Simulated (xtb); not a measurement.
C2F3N, singlet, geometry from GFN2-xTB.

The xtb input:
```
$ xtb mol.xyz --gfn 0 --json

# file mol.xyz
6

C     -0.00032390     0.00326018    -0.30776782
C      0.00123066    -0.01238705     1.16936308
F     -0.00806551     1.25382298    -0.77656620
F      1.08144338    -0.60808570    -0.79743600
F     -1.07587137    -0.62063930    -0.79529858
N      0.00242871    -0.02444580     2.30773363
```

Question: Estimate the total energy that GFN0-xTB (xtb) returns for this input.

Answer: -18.7258 Eh

Question: What partial charges in atom order does GFN0-xTB give?

Answer: C1 0.76, C2 0.34, F3 -0.22, F4 -0.22, F5 -0.22, N6 -0.44

Question: Estimate the HOMO-LUMO gap that GFN0-xTB returns for this input.

Answer: 4.94 eV
